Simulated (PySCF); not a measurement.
Computed properties of Zn(NH2)(SeH) (H3NSeZn), SMILES [Zn]([SeH])[NH2]

Zn(NH2)(SeH) (H₃NSeZn), SMILES [Zn]([NH2])[SeH]. The structure is a stationary point at B3LYP-D3(BJ)/def2-SVP. The structure was generated by enumeration; whether it is a known compound was not checked. One conformer was computed; it need not be the lowest. All values are computed for the isolated molecule unless a solvent is named; none is compared with measurement here.

**Structure.** The optimised structure has Cs symmetry. All 12 harmonic modes at B3LYP-D3(BJ)/def2-SVP (PySCF) are real, so it is a minimum. With heavy atoms numbered as in [Zn:1]([NH2:2])[SeH:5], the shortest bond between them is Zn1–N2 at 1.830 Å and the longest Zn1–Se5 at 2.301 Å.

**Vibrations.** The strongest infrared lines (harmonic, unscaled, degenerate partners summed) lie at 413 cm⁻¹ (157 km/mol, H 75 %, N 23 %), 670 cm⁻¹ (46 km/mol, N 60 %, Zn 23 %, H 17 %), 2396 cm⁻¹ (20 km/mol, H 99 %). The softest mode is at 110 cm⁻¹ and the zero-point energy is 20.1 kcal/mol.

**Electronic structure.** ωB97X/def2-TZVPD (PySCF) places the frontier levels at -9.24 and 0.81 eV, a gap of 10.05 eV, and gives a dipole moment of 1.87 D and a mean polarisability of 65.2 bohr³. PBE/def2-TZVPD (PySCF) at the same geometry gives -5.87 and -1.71 eV, so its gap is 5.89 eV narrower. An orbital gap is neither the optical nor the fundamental gap.

**Excitations.** TDA-M06-2X/def2-SVPD (PySCF) has S1 at 4.96 eV (250 nm, f = 0.050, bright); the most intense of the 10 singlets computed lies at 6.89 eV (f = 0.35). T1 (TDA) is at 4.66 eV, 0.30 eV under S1. TDA-PBE/def2-SVPD (PySCF) puts S1 at 4.31 eV. No vertical singlet excitation falls in the visible range (under 3.1 eV).

**NMR.** GIAO shifts at HF/pcSseg-1 (PySCF) (non-relativistic, atoms alike by connectivity averaged): ¹H at -0.3 ppm against TMS.
